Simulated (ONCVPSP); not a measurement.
**Pseudopotential generation for Bk (Z = 97): ONCV, PBE, scalar-relativistic.**

Input for ONCVPSP 4.0.1:

```
# ATOM AND REFERENCE CONFIGURATION
# atsym  z   nc   nv     iexc    psfile
  Bk 97.00   13    5        4      upf
#
#   n    l    f
    1    0    2.00
    2    0    2.00
    2    1    6.00
    3    0    2.00
    3    1    6.00
    3    2   10.00
    4    0    2.00
    4    1    6.00
    4    2   10.00
    4    3   14.00
    5    0    2.00
    5    1    6.00
    5    2   10.00
    5    3    9.00
    6    0    2.00
    6    1    6.00
    6    2    0.50
    7    0    1.50
#
# PSEUDOPOTENTIAL AND OPTIMIZATION
# lmax
    3
#
#   l,   rc,      ep,       ncon, nbas, qcut
    0    2.30    0.00    3    7    6.00
    1    2.35    0.00    5   10    4.70
    2    3.20    0.00    5   10    3.40
    3    1.50    0.00    5   10   11.20
#
# LOCAL POTENTIAL
# lloc, lpopt,  rc(5),   dvloc0
    4    3    1.15    3.00
#
# VANDERBILT-KLEINMAN-BYLANDER PROJECTORs
# l, nproj, debl
    0    2    4.00
    1    2    2.30
    2    2    1.10
    3    2    3.40
#
# MODEL CORE CHARGE
# icmod, fcfact, rcfact
    0    0.00    0.00
#
# LOG DERIVATIVE ANALYSIS
# epsh1, epsh2, depsh
   -3.00    5.00    0.02
#
# OUTPUT GRID
# rlmax, drl
    6.00    0.01
#
# TEST CONFIGURATIONS
# ncnf
    4
# nvcnf
#   n    l    f
    5
    5    3    9.00
    6    0    2.00
    6    1    6.00
    6    2    0.00
    7    0    2.00
#
    5
    5    3    9.00
    6    0    2.00
    6    1    6.00
    6    2    0.00
    7    0    1.00
#
    5
    5    3    9.00
    6    0    2.00
    6    1    6.00
    6    2    0.00
    7    0    0.00
#
    5
    5    3    9.00
    6    0    2.00
    6    1    6.00
    6    2    0.00
    7    0    1.50
#
```

Command:

```bash
oncvpsp.x < Bk.dat > Bk.out
```

Output (shortened: citation, most of the input echo, consistency checks and plot data are left out):

```
ONCVPSP  (Optimized Norm-Conservinng Vanderbilt PSeudopotential)
scalar-relativistic version 4.0.1

#   n    l    f        energy (Ha)
    1    0    2.00    -4.8645820E+03
    2    0    2.00    -9.2840535E+02
    2    1    6.00    -7.5478666E+02
    3    0    2.00    -2.3831088E+02
    3    1    6.00    -1.9076719E+02
    3    2   10.00    -1.5315036E+02
    4    0    2.00    -6.2547085E+01
    4    1    6.00    -4.7069275E+01
    4    2   10.00    -3.2753632E+01
    4    3   14.00    -1.8002480E+01
    5    0    2.00    -1.4169828E+01
    5    1    6.00    -9.2689354E+00
    5    2   10.00    -4.4558319E+00
    5    3    9.00    -1.2620062E-01
    6    0    2.00    -1.9951992E+00
    6    1    6.00    -8.6708749E-01
    6    2    0.50    -3.1934959E-02
    7    0    1.50    -1.4395909E-01

Reference configufation results
  iterations    34
  all-electron total energy (Ha)   -3.20773905D+04

Begin loop to  construct optimized pseudo wave functions
and semi-local pseudopoentials for all angular momenta

Calculating optimized projector #   1

 for l=   0

    Fraction of norm inside rc  0.974797
    Optimizing pswf for qcut=   6.00 a_B^-1,  ecut=  17.97 Ha
    Residual kinetic energy error=  2.71D-07 Ha

    Energy error per electron        Cutoff
         Ha          eV             Ha
         0.01000     0.27211        8.11
         0.00100     0.02721       11.08
         0.00010     0.00272       13.42
         0.00001     0.00027       15.27

Calculating optimized projector #   2

 for l=   0

    Fraction of norm inside rc  0.080246
    Optimizing pswf for qcut=   6.00 a_B^-1,  ecut=  17.97 Ha
    Residual kinetic energy error=  1.58D-07 Ha

    Energy error per electron        Cutoff
         Ha          eV             Ha
         0.01000     0.27211        5.10
         0.00100     0.02721       10.06
         0.00010     0.00272       12.88
         0.00001     0.00027       15.03

   Wellstate for l =  1  n =  8
     eigenvalue =   1.4329
     asymptotic potential =   1.9329
     half-point radius =  4.3409

Calculating optimized projector #   1

 for l=   1

    Fraction of norm inside rc  0.876938
    Optimizing pswf for qcut=   4.70 a_B^-1,  ecut=  11.05 Ha
    Residual kinetic energy error=  1.42D-04 Ha

    Energy error per electron        Cutoff
         Ha          eV             Ha
         0.01000     0.27211        4.20
         0.00100     0.02721        6.07
         0.00010     0.00272       14.34
         0.00001     0.00027       56.75

Calculating optimized projector #   2

 for l=   1

    Fraction of norm inside rc  0.153501
    Optimizing pswf for qcut=   4.70 a_B^-1,  ecut=  11.05 Ha
    Residual kinetic energy error=  5.98D-04 Ha

    Energy error per electron        Cutoff
         Ha          eV             Ha
         0.01000     0.27211        4.65
         0.00100     0.02721        9.90
         0.00010     0.00272       29.30
         0.00001     0.00027       69.32

   Wellstate for l =  2  n =  8
     eigenvalue =   1.0681
     asymptotic potential =   1.5681
     half-point radius =  6.1318

Calculating optimized projector #   1

 for l=   2

    Fraction of norm inside rc  0.433981
    Optimizing pswf for qcut=   3.40 a_B^-1,  ecut=   5.78 Ha
    Residual kinetic energy error=  1.71D-04 Ha

    Energy error per electron        Cutoff
         Ha          eV             Ha
         0.01000     0.27211        3.39
         0.00100     0.02721        4.86
         0.00010     0.00272        6.50
         0.00001     0.00027       29.95

Calculating optimized projector #   2

 for l=   2

    Fraction of norm inside rc  0.197006
    Optimizing pswf for qcut=   3.40 a_B^-1,  ecut=   5.78 Ha
    Residual kinetic energy error=  1.51D-03 Ha

    Energy error per electron        Cutoff
         Ha          eV             Ha
         0.01000     0.27211        4.59
         0.00100     0.02721        5.98
         0.00010     0.00272       10.21
         0.00001     0.00027       25.92

   Wellstate for l =  3  n =  7
     eigenvalue =   3.2738
     asymptotic potential =   3.7738
     half-point radius =  3.0898

Calculating optimized projector #   1

 for l=   3

    Fraction of norm inside rc  0.745868
    Optimizing pswf for qcut=  11.20 a_B^-1,  ecut=  62.67 Ha
    Residual kinetic energy error=  2.13D-05 Ha

    Energy error per electron        Cutoff
         Ha          eV             Ha
         0.01000     0.27211       45.09
         0.00100     0.02721       52.55
         0.00010     0.00272       58.48
         0.00001     0.00027       89.97

Calculating optimized projector #   2

 for l=   3

    Fraction of norm inside rc  0.097597
    Optimizing pswf for qcut=  11.20 a_B^-1,  ecut=  62.67 Ha
    Residual kinetic energy error=  6.05D-05 Ha

    Energy error per electron        Cutoff
         Ha          eV             Ha
         0.01000     0.27211       45.07
         0.00100     0.02721       53.94
         0.00010     0.00272       61.26
         0.00001     0.00027      116.48

Construct Vanderbilt / Kleinmman-Bylander projectors

B matrix Hermiticity error, ll=   0
   1   2    1.9251E-04

  Orthonormal projector coefficients  1.0308E+01  1.4467E+00

B matrix Hermiticity error, ll=   1
   1   2   -2.6994E-04

  Orthonormal projector coefficients  8.3241E+00  1.1846E+00

B matrix Hermiticity error, ll=   2
   1   2   -4.6893E-05

  Orthonormal projector coefficients  1.7163E+01  1.8628E+00

B matrix Hermiticity error, ll=   3
   1   2   -6.6359E-04

  Orthonormal projector coefficients -7.5070E+00 -1.8802E+00

Pseudoatom total energy -110.551286

Diagnostic tests using Vanderbilt-Kleinman-Bylander pseudopotentials
  1 or more projectors used as specified by nproj input data

   l    rcore       rmatch      e in        delta e   norm test  slope test

   0   2.3057188   2.3757254  -1.9951992   0.0000007   1.0001578   1.0001455
   0   2.3057188   2.3757254  -0.1439591   0.0000048   0.9999787   0.9999267

   1   2.3615561   2.4332580  -0.8670875  -0.0000009   1.0000898   1.0000933
   1   2.3615561   2.4332580   1.4329125   0.0000240   1.0002330   1.0002330

   2   3.2040204   3.3013014  -0.0319350   0.0000003   1.0000174   1.0000199
   2   3.2040204   3.3013014   1.0680650   0.0000091   1.0001312   1.0001312

   3   1.5078207   1.5536014  -0.1262006  -0.0000005   1.0002020   1.0001893
   3   1.5078207   1.5536014   3.2737994   0.0001277   1.0004409   1.0004409

 Testing for bound ghosts
   n   l    E NL Schr. Eq   E Basis Diag.   E Cutoff

   1   0       -1.995199       -1.995177     35.98
       0                       -0.184972     35.98  WARNING - GHOST(-)
   2   0       -0.143954       -0.123782     35.98

   2   1       -0.867088       -0.867084     89.88

   3   2       -0.031935       -0.027995     53.91

   4   3       -0.126201       -0.123413    268.73

 Testing for highly-localized positive-energy ghosts
       l    <radius>/rc     E Basis Diag.   E Cutoff

       1        0.971929        3.515611     89.88  WARNING - GHOST(+)

       2        0.788737       18.006783     53.91  WARNING - GHOST(+)

Test configuration 0

   n   l     f        eae           eps        diff
   1   0  2.0000-4864.58204806
   2   0  2.0000 -928.40534565
   2   1  6.0000 -754.78666034
   3   0  2.0000 -238.31087669
   3   1  6.0000 -190.76719185
   3   2 10.0000 -153.15036115
   4   0  2.0000  -62.54708454
   4   1  6.0000  -47.06927474
   4   2 10.0000  -32.75363206
   4   3 14.0000  -18.00247999
   5   0  2.0000  -14.16982809
   5   1  6.0000   -9.26893542
   5   2 10.0000   -4.45583190
   5   3  9.0000   -0.12620062   -0.12620116   -5.39D-07
   6   0  2.0000   -1.99519924   -1.99519855    6.86D-07
   6   1  6.0000   -0.86708749   -0.86708842   -9.27D-07
   6   2  0.5000   -0.03193496   -0.03193469    2.68D-07
   7   0  1.5000   -0.14395909   -0.14395428    4.82D-06

    Total energies and differences
      AE_ref= -3.20773905D+04  AE_tst= -3.20773905D+04  dif=  0.00D+00
      PS_ref= -1.10551286D+02  PS_tst= -1.10551286D+02  dif=  1.14D-13
      PSP excitation error= -1.14D-13

Test configuration 1

   n   l     f        eae           eps        diff
   1   0  2.0000-4864.58584442
   2   0  2.0000 -928.40977133
   2   1  6.0000 -754.79109280
   3   0  2.0000 -238.31510561
   3   1  6.0000 -190.77141757
   3   2 10.0000 -153.15464491
   4   0  2.0000  -62.55132195
   4   1  6.0000  -47.07353078
   4   2 10.0000  -32.75790856
   4   3 14.0000  -18.00672902
   5   0  2.0000  -14.17424975
   5   1  6.0000   -9.27347793
   5   2 10.0000   -4.46069164
   5   3  9.0000   -0.13144074   -0.13103199    4.09D-04
   6   0  2.0000   -2.00122181   -2.00066110    5.61D-04
   6   1  6.0000   -0.87225414   -0.87227672   -2.26D-05
   7   0  2.0000   -0.14471630   -0.14472007   -3.78D-06

    Total energies and differences
      AE_ref= -3.20773905D+04  AE_tst= -3.20774464D+04  dif= -5.59D-02
      PS_ref= -1.10551286D+02  PS_tst= -1.10607214D+02  dif= -5.59D-02
      PSP excitation error=  4.31D-05

Test configuration 2

   n   l     f        eae           eps        diff
   1   0  2.0000-4864.82553580
   2   0  2.0000 -928.64849534
   2   1  6.0000 -755.02983899
   3   0  2.0000 -238.55297751
   3   1  6.0000 -191.00928573
   3   2 10.0000 -153.39253749
   4   0  2.0000  -62.78932500
   4   1  6.0000  -47.31155347
   4   2 10.0000  -32.99592215
   4   3 14.0000  -18.24465272
   5   0  2.0000  -14.41235952
   5   1  6.0000   -9.51180333
   5   2 10.0000   -4.69942505
   5   3  9.0000   -0.37084121   -0.37058624    2.55D-04
   6   0  2.0000   -2.24254103   -2.24164876    8.92D-04
   6   1  6.0000   -1.11325092   -1.11300959    2.41D-04
   7   0  1.0000   -0.33977471   -0.33972701    4.77D-05

    Total energies and differences
      AE_ref= -3.20773905D+04  AE_tst= -3.20772066D+04  dif=  1.84D-01
      PS_ref= -1.10551286D+02  PS_tst= -1.10367249D+02  dif=  1.84D-01
      PSP excitation error= -1.28D-04

Test configuration 3

psatom: WARNING lschvkbb convergence error n,l,iter=   3   2   3
ea(ii),et,emin,emax -3.193469E-02 -3.512816E-02 -3.512816E-02 -3.512816E-02
run_config: WARNING for fully non-local PS atom, stg. 1
 WARNING no output for configuration 4

Test configuration 4

   n   l     f        eae           eps        diff
   1   0  2.0000-4864.70027963
   2   0  2.0000 -928.52379098
   2   1  6.0000 -754.90512296
   3   0  2.0000 -238.42875354
   3   1  6.0000 -190.88506411
   3   2 10.0000 -153.26830211
   4   0  2.0000  -62.66502960
   4   1  6.0000  -47.18724779
   4   2 10.0000  -32.87162202
   4   3 14.0000  -18.12040296
   5   0  2.0000  -14.28801303
   5   1  6.0000   -9.38734041
   5   2 10.0000   -4.57474310
   5   3  9.0000   -0.24587314   -0.24554268    3.30D-04
   6   0  2.0000   -2.11649888   -2.11578974    7.09D-04
   6   1  6.0000   -0.98755015   -0.98745874    9.14D-05
   7   0  1.5000   -0.23885985   -0.23884578    1.41D-05

    Total energies and differences
      AE_ref= -3.20773905D+04  AE_tst= -3.20773509D+04  dif=  3.96D-02
      PS_ref= -1.10551286D+02  PS_tst= -1.10511628D+02  dif=  3.97D-02
      PSP excitation error= -2.72D-05
```

Note: ghosts flagged at negative energy: s at -5.0 eV; GHOST(+) flagged for p at 95.7 eV, d at 490.0 eV. A true bound ghost makes a file unfit for plane-wave use.

The run took about 7 s on one core of a shared server CPU.
